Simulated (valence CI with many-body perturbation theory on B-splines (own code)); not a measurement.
## Mc81+: one-electron terms

Level of theory: configuration interaction combined with many-body perturbation theory (CI+MBPT): six valence electrons over a frozen Dirac-Fock core [Ar] 3d10, a basis of 9 s, 9 p, 8 d, 6 f, 3 g, 1 h functions for each j, with the one-electron correlation potential Σ1 (screened to all orders), the two-electron term Σ2, the three-electron term Σ3, Breit, model QED; selected single and double excitations, second order for the rest, scaled by the run's own slope (own B-spline code, finite nucleus).

No measured spectrum was set against this ion. As an estimate, large intervals hold to a few tenths of a per cent, small ones and those within an open d or f shell to about a per cent. Among the levels kept, up to 740 cm⁻¹ of a level comes from second order outside the variational space, and about a tenth of that is noise between levels of different J, which matters for small intervals. The start configuration was taken from a lighter ion of the sequence.

These are the spectroscopic orbitals of the CI (the correlating ones are not listed), shaped by the core and the other valence electrons. h is the expectation value of the core's Dirac-Fock operator, without the valence repulsion; Σ1 is computed up to l = 3 at one energy for each symmetry, that of its lowest orbital but kept below the first core excitation, so for empty shells it is not the orbital's own correlation shift; Breit and QED include the response of the core, and the two lowest orbitals of each symmetry also the frequency dependence of Breit exchange, which makes a step in that column.

```
Orbital  h (hartree)  Σ1 (cm⁻¹)  Breit (cm⁻¹)  QED (cm⁻¹)  ⟨r⟩ (bohr)
  4s1/2      -326.35     -20387        104165       70798      0.2023
  5s1/2      -195.25      -7256         45710       32533      0.3410
  6s1/2      -129.76      -3502         23552       17340      0.5173
  7s1/2      -92.427      -1990         13925       10352      0.7296
  4p1/2       -318.5     -23291        162343       18877      0.1963
  5p1/2       -191.4      -8345         72264        8661      0.3374
  6p1/2      -127.62      -4072         36883        4653      0.5155
  7p1/2      -91.121      -2328         21947        2790      0.7297
  4p3/2      -275.78     -15008         63084       18050      0.2296
  5p3/2      -171.04      -6185         29739        8721      0.3800
  6p3/2      -116.36      -3210         19600        4847      0.5673
  7p3/2      -84.253      -1900         11956        2972      0.7908
  4d3/2      -264.69     -19117         60942        -808      0.2163
  5d3/2      -165.61      -7566         29015        -211      0.3705
  6d3/2      -113.33      -3896         16156       -69.4      0.5608
  4d5/2      -257.22     -16464         39800        1985      0.2242
  5d5/2      -161.91      -6478         18232        1116      0.3801
  6d5/2      -111.22      -3334         10298         671      0.5724
  4f5/2      -246.19     -17670         30522       -2148      0.1975
  5f5/2      -156.89      -5786         12877       -1011      0.3578
  4f7/2      -243.73     -15612         15477        -516      0.2011
  5f7/2      -155.56      -5168          6619        -197      0.3619
  5g7/2      -152.74                     1858        -316      0.3240
  5g9/2      -152.11                      490        69.6      0.3262
```

Among the shells of the start configuration 4s2 4p4, Σ1 is largest in size for 4p1/2, where it is 0.033 % of h.

Lowest root of each symmetry, sizes in configuration state functions:

```
J  Parity  Roots  Reference  Variational  Second order  Change by selected CI (cm⁻¹)  Change by second order (cm⁻¹)
0    even      4         19        36494        549253                        -37463                             -9
1    even      4         37        59983       1700308                        -54300                           -157
2    even      8         56        59975       3042579                        -32210                           -169
3    even      4         45        59997       2826868                        -48574                           -454
4    even      5         35        59968       3057030                        -48353                           -461
5    even      1         15        34844       1336200                        -51945                            -59
0     odd      2         18        23703        513485                        -45469                            -19
1     odd      4         47        59982       1749278                        -46484                            -89
2     odd      5         62        59954       3347147                        -45376                           -304
3     odd      5         65        59950       3918560                        -46674                           -378
4     odd      4         56        59997       3846904                        -45435                           -345
5     odd      2         39        57976       3167478                        -52675                           -101
```

Cost: the calculation behind this took 9.6 min of wall time on one thread of Intel Xeon at 2.3 GHz. The host was shared with other jobs, which can slow a run.
